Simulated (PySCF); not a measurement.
## $^{29}$Si chemical shifts

All values are calculated (PySCF 2.14): shielding tensors at PBE0/pcSseg-1 (GIAO), GFN2-xTB structure. Averaged over atoms made equivalent by symmetry, fast rotation or ring inversion, gas phase, relativity neglected, single conformer.

Shieldings were converted by a linear fit to measured shifts: $^{29}$Si (scatter 8.9 ppm rms, 25.8 ppm with the 6 outliers that the fit left out vs TMS, solution or neat liquid). A few per cent of atoms miss by over 2 rms, more outside the fitted compound classes.

(1) Give the $^{29}$Si shifts of `O=C/C=C/[SiH2]S[SiH3]`, `C[Si@H]1CC[P@](=O)(P)CC1`, `C=C1CC[C@H]([SiH2]N)C1`.

(2) Order these by $^{29}$Si shift, lowest first.
A. CC#CC[Si@@H](C)NC
B. Cc1pc([SiH3])c(F)s1
C. C#C[C@H](C)[SiH2]NCC

## Answers

(1) 
```csv
compound,environment,δ (ppm)
[O:1]=[CH:2]/[CH:3]=[CH:4]/[SiH2:5][S:6][SiH3:7],"Si5: silicon bonded to C, S, 2 H",-35.3
[O:1]=[CH:2]/[CH:3]=[CH:4]/[SiH2:5][S:6][SiH3:7],"Si7: silicon bonded to S, 3 H",-55.4
C[Si@H]1CC[P@](=O)(P)CC1,"silicon bonded to 3 C, H, in a 6-membered ring",-23.8
C=C1CC[C@H]([SiH2]N)C1,"silicon bonded to C, N, 2 H",-28.8
```

(2) B (-77.2 ppm, silicon bonded to C, 3 H), C (-32.7 ppm, silicon bonded to C, N, 2 H), A (-18.9 ppm, silicon bonded to 2 C, N, H).

Timing: 6 timed runs behind this (PBE0/pcSseg-1 NMR shielding; inputs of 14 to 23 atoms) took 24 to 84 s of wall time each (median 53 s), on one thread of various AMD EPYC, Arm Neoverse and Intel Xeon processors. The hosts were shared with other jobs.
